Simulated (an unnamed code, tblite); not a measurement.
Cost and result up the ladder for AuMe3(PF3) (C3H9AuF3P) (17 atoms). Charge 0, multiplicity 1. Geometry: PBE-D4/def2-SVP.

Cartesian coordinates in Å:
```
Au -0.0751 -0.0656 -0.0438
C 1.2156 1.1275 -1.3015
H 2.2011 0.6255 -1.3939
H 1.3801 2.1559 -0.9202
H 0.7624 1.2020 -2.3086
C -0.8216 -0.9677 -1.7548
H -1.4003 -1.8732 -1.4989
H 0.0263 -1.2146 -2.4211
H -1.4752 -0.2230 -2.2503
C -1.3872 -1.3069 1.1062
H -1.0821 -2.3647 0.9736
H -2.4198 -1.1878 0.7221
H -1.3798 -1.0685 2.1876
P 0.8588 1.0129 1.7939
F 0.3732 0.7310 3.2952
F 0.7921 2.6125 1.8149
F 2.4315 0.8049 1.9997
```

The unnamed code on 4 threads of Arm Neoverse N1 on a shared host; xTB runs through tblite. Times are rough, summed over both states, and most runs start from the orbitals of an earlier one. PBE0-D4/def2-TZVP serves as the yardstick here, not as an exact answer. The other state is a triplet at its own geometry.

In the def2 sets Au takes a core potential; there is no spin–orbit coupling. The xTB rows come from tblite. Correlated methods freeze 11 core orbitals; core or outer-core shells of Au are correlated, in sets that lack core-valence functions.

xTB has no spin-polarisation term.

```tsv
level	functions	wall time	triplet − singlet (eV)	difference from PBE0-D4/def2-TZVP (eV)
GFN2-xTB	51	-	1.29	-1.02
GFN1-xTB	60	-	1.98	-0.33
PBE-D4/def2-TZVP	317	24 s	2.24	-0.08
HF/def2-TZVP	317	47 s	1.45	-0.87
r2SCAN-D4/def2-TZVP	317	50 s	2.24	-0.07
MP2/def2-TZVP	317	61 s	2.96	0.65
PBE0-D4/def2-TZVP (with forces)	317	65 s	2.31	0.00
```
